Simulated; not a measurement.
A set of 12 reactions (redistribution), with CCSD(T)/CBS values in kJ/mol:

```json
{"reaction": "`F[SiH](F)[SiH](Cl)Cl` + `O[C@@H](F)[Si@H](O)F` → `OC(F)[SiH](F)F` + `O[SiH](F)[SiH](Cl)Cl`", "ΔE": "-3.0"}
{"reaction": "`NB(N)CO` + `CC(C)[O][Zn][F]` → `CC(C)OB(N)N` + `O[CH2][Zn][F]`", "ΔE": "-42.7"}
{"reaction": "`N[SiH](Cl)[GeH3]` + `BN(C)C` → `C[N](C)[GeH3]` + `B[SiH](N)Cl`", "ΔE": "206.6"}
{"reaction": "`CCO[SiH2]P` + `C[B](F)[AlH2]` → `[AlH2][SiH2]P` + `CCOB(C)F`", "ΔE": "-111.8"}
{"reaction": "`O=CB[SiH2]F` + `[BH2][SnH2][OH]` → `BB[SiH2]F` + `O=[CH][SnH2][OH]`", "ΔE": "1.8"}
{"reaction": "`O=CBBr` + `[NH2][AlH][OH]` → `BBr` + `[NH2][Al]([OH])[CH]=O`", "ΔE": "7.9"}
{"reaction": "`C[SiH](O)CS` + `O[SiH2]O[SiH2]S` → `C[SiH](O)O[SiH2]O` + `SC[SiH2]S`", "ΔE": "-12.8"}
{"reaction": "`OB(O)O[SiH3]` + `[F][Ga]([F])[Br]` → `OB(Br)O[SiH3]` + `[OH][Ga]([F])[F]`", "ΔE": "111.1"}
{"reaction": "`COB[SiH2][SiH3]` + `COBO` → `OBO[SiH2][SiH3]` + `CBOC`", "ΔE": "-200.2"}
{"reaction": "`C=C[Si](N)([SiH3])[SiH3]` + `N[SiH](O)S` → `N[SiH]([SiH3])S` + `C=C[Si](N)(O)[SiH3]`", "ΔE": "8.3"}
{"reaction": "`[SiH3]C#C[SiH2]Cl` + `O[SiH]1N=C1Cl` → `Cl[SiH2]C#C[SiH2]Cl` + `O[SiH]1C=N1`", "ΔE": "-123.4"}
{"reaction": "`N[SiH2][Se][SiH3]` + `[SiH3]C[O][SnH3]` → `[SiH3]C[Se][SiH3]` + `N[SiH2][O][SnH3]`", "ΔE": "-116.1"}
```

Computed with an electronic-structure code on PBE0-D4/def2-TZVP structures; ΔE is electronic, products minus reactants. CCSD(T)/CBS adds triple-zeta CCSD(T) − MP2 to the extrapolated MP2 energy (def2 sets, frozen cores). This one scheme is used for every species. DFT in def2-TZVPP. B3LYP here is the variant with VWN-RPA as its local correlation; programs differ in this. Elements past krypton have def2 core potentials. For Br, Ga, Ge, Se, Sn outer-core shells are correlated without core-valence functions, which leaves a few kJ/mol of doubt a bond. Scalar relativity is left out up to krypton. Each species was taken in one conformer, which may not be the lowest. Close contacts that the SMILES don't draw, and that count in the energies: Cl···B 2.18 Å in `B[SiH](N)Cl`; B···O 1.95 Å in `O=CB[SiH2]F`.

Question: Give the mean, mean absolute and largest difference (level minus CCSD(T)/CBS, kJ/mol) for: r2SCAN-D4, PBE0-D4, B3LYP-D4, ωB97X-V, ωB97M-V, PBE, r2SCAN, PBE0, HF/def2-TZVPP, MP2/def2-TZVPP, SCS-MP2/def2-TZVPP, CCSD/def2-TZVPP, MP2/def2-QZVPP, HF/CBS(def2). (Estimate.)

Answer: Computed: 
```csv
level,mean,mean absolute,largest
r2SCAN-D4,0.8,5.2,11.7
PBE0-D4,1.8,6.4,14.3
B3LYP-D4,1.0,4.8,-11.6
ωB97X-V,1.0,3.2,6.8
ωB97M-V,-0.3,2.8,-9.1
PBE,3.4,8.9,23.5
r2SCAN,0.9,5.2,11.8
PBE0,2.2,6.6,16.5
HF/def2-TZVPP,0.6,8.7,29.4
MP2/def2-TZVPP,-1.1,3.8,8.1
SCS-MP2/def2-TZVPP,-0.4,2.5,-6.1
CCSD/def2-TZVPP,-0.1,1.4,4.9
MP2/def2-QZVPP,-1.2,3.5,-10.3
HF/CBS(def2),0.7,8.9,28.6
```

The largest T1 diagnostic in the set is 0.019, for `O=CB[SiH2]F` (customary mark 0.02).

CCSD(T)/CBS is a level of theory with its own doubt, and the functionals carry their triple-zeta basis error, so these figures describe this set and don't rank the functionals.

Wall times of runs on species here (4 to 18 atoms): PBE0-D4/def2-TZVPP single point (48 runs), 1.1 to 11 s each on 2 to 4 threads, plus one NVIDIA H100 GPU for 6 of the runs; B3LYP-D4/def2-TZVPP single point (48 runs), 1.6 to 11 s each on 2 to 4 threads, plus one NVIDIA H100 GPU for 6 of the runs; B97M-V/def2-TZVPP single point (35 runs), 2.6 to 25 s each on 2 to 4 threads, plus one NVIDIA H100 GPU for 2 of the runs; MP2/def2-QZVPP single point (43 runs), 3.7 to 55 s each on 2 to 4 threads, plus one NVIDIA H100 GPU for 6 of the runs; PBE0-D4/def2-TZVP relaxation (48 runs), 7 s to 2.7 min each on 2 to 4 threads, plus one NVIDIA H100 GPU for 7 of the runs; PBE0-D4/def2-TZVP vibrational analysis (32 runs), 18 s to 5.9 min each on 2 to 4 threads, plus one NVIDIA H100 GPU for one of the runs. They ran on various AMD EPYC, Arm Neoverse and Intel Xeon processors (where recorded). Some hosts and some GPUs were shared, so the times are rough. The program was a development build.
